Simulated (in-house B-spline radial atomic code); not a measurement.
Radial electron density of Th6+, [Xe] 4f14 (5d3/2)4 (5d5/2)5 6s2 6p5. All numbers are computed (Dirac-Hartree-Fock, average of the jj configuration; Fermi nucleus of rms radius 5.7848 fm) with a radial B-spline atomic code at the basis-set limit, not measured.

Columns: r (bohr), 4πr²n(r) (electrons per bohr), bar.

```
0.000343    4.407 #
0.000427    6.111 ##
0.000531    8.404 ##
 0.00066    11.47 ###
 0.00082    15.53 ####
 0.00102    20.89 #####
 0.00127    27.87 #######
 0.00157    36.42 #########
 0.00196    47.49 ############
 0.00243     60.4 ###############
 0.00302    75.42 ###################
 0.00376    91.94 #######################
 0.00467    108.4 ############################
 0.00581    123.1 ###############################
 0.00722    133.6 ##################################
 0.00898    137.9 ###################################
  0.0112    135.3 ##################################
  0.0139      128 #################################
  0.0172    121.7 ###############################
  0.0214    123.4 ###############################
  0.0266    137.2 ###################################
  0.0331    158.4 ########################################
  0.0412    172.7 ############################################
  0.0512    167.3 ###########################################
  0.0636    148.1 ######################################
  0.0791    139.3 ###################################
  0.0983    154.1 #######################################
   0.122    167.4 ###########################################
   0.152    145.8 #####################################
   0.189    108.9 ############################
   0.235    103.6 ##########################
   0.292    118.7 ##############################
   0.363    104.7 ###########################
   0.451    66.03 #################
    0.56    42.02 ###########
   0.696    35.07 #########
   0.866    26.38 #######
    1.08    15.83 ####
    1.34    10.19 ###
    1.66    6.936 ##
    2.07     3.45 #
    2.57     1.04 
    3.19   0.1664 
    3.97  0.01193 
    4.93 0.0003411 
    6.13 2.957e-06
```

On this grid the curve has 4 maxima, near 0.00898, 0.0412, 0.122, 0.292 bohr.

The 6p1/2 radial function P(r) = rR(r), positive near the nucleus, with its small component Q(r) (sign convention: Q ≈ (P' + κP/r)/2c):

```tsv
r (bohr)	P	Q
0.000222	0.002407	0.006912
0.000343	0.003704	0.009616
0.000531	0.005547	0.01327
0.00082	0.008257	0.01811
0.00127	0.01246	0.02445
0.00196	0.01908	0.03236
0.00302	0.02979	0.04163
0.00467	0.04741	0.05139
0.00722	0.07532	0.05906
0.0112	0.1159	0.06001
0.0172	0.161	0.04829
0.0266	0.1819	0.01999
0.0412	0.1138	-0.01656
0.0636	-0.08169	-0.03461
0.0983	-0.2523	-0.01226
0.152	-0.05414	0.02152
0.235	0.342	0.01162
0.363	0.05268	-0.01559
0.56	-0.5342	-0.005652
0.866	0.03082	0.01068
1.34	0.9184	0.004735
2.07	0.6655	-0.001436
3.19	0.1296	-0.000667
4.93	0.004525	-3.089e-05
```

The run behind this took 1.6 s of wall time on one thread (processor not recorded).
